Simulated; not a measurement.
Ionisation ladder of iron, from Fe XXIII to Fe XXVI. Each ion is in the ground configuration listed by NIST, and IE = E(next ion) - E(this ion), with E = 0 for the bare nucleus. Method: Dirac Kohn-Sham, PBE, spin-unpolarised, spherical densities, finite nucleus; Fermi nuclear charge, rms radius 3.7377 fm; computed with a radial shooting solver on a logarithmic mesh with Libxc functionals.

species   configuration  E (hartree)  IE, Delta-SCF (eV)  <r> HOMO (bohr)  IE, NIST (eV)       kind  error (eV)
Fe XXIII       [He] 2s2   -812.45748              1954.3            0.242           1950  semi-emp.        +3.9
Fe XXIV        [He] 2s1   -740.63903              2042.7            0.240         2045.8     theory        -3.1
Fe XXV             [He]   -665.57267              8870.6           0.0579         8828.2     theory       +42.4
Fe XXVI             1s1   -339.58441              9240.6           0.0572         9277.7     theory       -37.1

Reference values: NIST Atomic Spectra Database (exp. = measured, semi-emp. = semi-empirical, theory = theoretical value adopted there). Errors are taken from the NIST values before rounding. The ionisation energy per charge of the ion left behind rises most, in proportion, at Fe XXV ([He]), from 85.111 to 354.82 eV. Spin polarisation and multiplet splitting are left out, so open shells lie too high by an amount that depends on their filling.

Beside tabulated values, note that spin-unpolarised runs miss the spin-polarisation part of the exchange energy of open shells.

Run times: 4 timed runs behind this took 0.02 to 0.03 s of wall time each, on one thread (processor not recorded).
